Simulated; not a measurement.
Reactions of `C[Si](N)([SiH3])Cl`.

Isolated molecules relaxed with PBE0-D4/def2-TZVP; ΔE leaves out vibrations. CCSD(T)/CBS adds triple-zeta CCSD(T) − MP2 to the extrapolated MP2 energy (def2 sets, frozen cores). This one scheme is used for every species. DFT in def2-TZVPP. B3LYP here is the variant with VWN-RPA as its local correlation; programs differ in this. Open shells (•) are unrestricted, without spin–orbit coupling. One conformer a species, not always the lowest.

| reaction | B3LYP-D4 (kJ/mol) | ωB97M-V (kJ/mol) | CCSD(T)/CBS(def2) (kJ/mol) |
| --- | --- | --- | --- |
| `C[Si](N)([SiH3])Cl` + `O[Si](O)(F)Cl` → `O[Si](F)(Cl)O[SiH3]` + `C[SiH](N)Cl` | -106 | -108 | -107 |
| `C[Si](N)([SiH3])Cl` + HCl → `C[Si](N)(Cl)Cl` + SiH₄ | -109 | -117 | -110 |
| `C[Si](N)([SiH3])Cl` → `C[Si](N)Cl`• + `[SiH3]`• | 318 | 340 | 339 |
| `C[Si](N)([SiH3])Cl` → `C[SiH3]` + `N[Si]Cl` | 124 | 120 | 133 |
| `C[Si](N)([SiH3])Cl` + NH₃ → `N[Si](N)([SiH3])Cl` + CH₄ | -66 | -64 | -64 |
| `C[Si](N)([SiH3])Cl` → `[CH3]`• + `N[Si]([SiH3])Cl`• | 369 | 396 | 394 |
| `C[Si](N)([SiH3])Cl` + `N=C(O)F` → `O/C(F)=N/[SiH3]` + `C[SiH](N)Cl` | -52 | -57 | -53 |
| `C[Si](N)([SiH3])Cl` + HCl → `N[Si]([SiH3])(Cl)Cl` + CH₄ | -103 | -101 | -100 |
| `C[Si](N)([SiH3])Cl` + H₂O → `C[Si](N)(O)[SiH3]` + HCl | 12 | 12 | 14 |
| `C[Si](N)([SiH3])Cl` → `C[Si]N` + `[SiH3]Cl` | 178 | 173 | 181 |

Largest T1 diagnostic: 0.015, for `N[Si]([SiH3])Cl`•.

Wall-clock times of runs on species here: PBE0-D4/def2-TZVP vibrational analysis (20 runs), 0.8 s to 3.4 min each. They ran on 2 to 4 threads of various AMD EPYC, Arm Neoverse and Intel Xeon processors (where recorded), plus one NVIDIA H100 GPU for one of the runs. Some shared hosts and GPUs; development build.
